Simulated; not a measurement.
Reactions of CH$_{5}$FSeSi (`C[Se][SiH2]F`).

Computed with an electronic-structure code on PBE0-D4/def2-TZVP structures; ΔE is electronic, products minus reactants. CCSD(T)/CBS is the MP2 limit (def2-TZVPP, def2-QZVPP) plus CCSD(T) − MP2 in def2-TZVPP, frozen cores. This one scheme is used for every species, atoms too. For atomizations the MP2-based limit and the directly extrapolated one differ by several kJ/mol either way, and by 10 to 25 for some Ge, Se and Sn compounds, so smaller differences from it don't rank the levels. Functionals use def2-TZVPP. B3LYP here is the variant with VWN-RPA as its local correlation; programs differ in this. No spin–orbit coupling; open shells (•) take unrestricted orbitals. Spin–orbit coupling would lower the free atoms: a little for C, F, Si; clearly for Se. For As, Se outer-core shells are correlated without core-valence functions, so the limit isn't a true one: a few kJ/mol of doubt a bond, and 10 to 20 or more in all where bonds break to atoms. Scalar relativity is left out up to krypton. Each species was taken in one conformer, which may not be the lowest.

```tsv
reaction	CCSD(T)/CBS(def2) (eV)
`C[Se][SiH2]F` → `C[SeH]` + `F[SiH]`	2.73
`C[Se][SiH2]F` + `BC1(C)C=N1` → `B[Se][SiH2]F` + `CC1(C)C=N1`	-1.02
`C[Se][SiH2]F` + H₂ → `F[SiH2][SeH]` + CH₄	-0.85
`C[Se][SiH2]F` + `OC[SeH]` → `F[SiH2]OC[SeH]` + `C[SeH]`	-0.53
`C[Se][SiH2]F` → C• + F• + 5 H• + Se• + Si•	?
`C[Se][SiH2]F` + `[AsH3]` → `C[Se][AsH2]` + `F[SiH3]`	0.27
`C[Se][SiH2]F` + `CC(F)S` → `F[SiH2][SeH]` + `CCC(F)S`	-0.16
`C[Se][SiH2]F` + `B1CO1` → `C[Se]B1CO1` + `F[SiH3]`	?
`C[Se][SiH2]F` + `BC` → `CB[Se]C` + `F[SiH3]`	-0.43
`C[Se][SiH2]F` + `F[C](F)F`• → `C[Se][SiH]F`• + `FC(F)F`	?
```

Question: Fill in the missing values. (Estimate.)

Answer: the program gave: `C[Se][SiH2]F` → C• + F• + 5 H• + Se• + Si•: +32.18 eV; `C[Se][SiH2]F` + `B1CO1` → `C[Se]B1CO1` + `F[SiH3]`: -0.04 eV; `C[Se][SiH2]F` + `F[C](F)F`• → `C[Se][SiH]F`• + `FC(F)F`: -0.83 eV.

Largest T1 diagnostic: 0.016, for `B1CO1`.

Wall-clock times of runs on species here (2 to 12 atoms): PBE0-D4/def2-TZVPP single point (23 runs), 0.05 to 8.5 s each on 2 to 4 threads; MP2/def2-QZVPP single point (16 runs), 4.8 to 46 s each on 2 to 4 threads, plus one NVIDIA H100 GPU for one of the runs; PBE0-D4/def2-TZVP relaxation (23 runs), 0.15 s to 2.2 min each on 2 to 4 threads; PBE0-D4/def2-TZVP vibrational analysis (20 runs), 0.15 s to 4.3 min each on 2 to 4 threads. They ran on various Arm Neoverse and Intel Xeon processors (where recorded). Some hosts and some GPUs were shared with other jobs. The program was a development build.
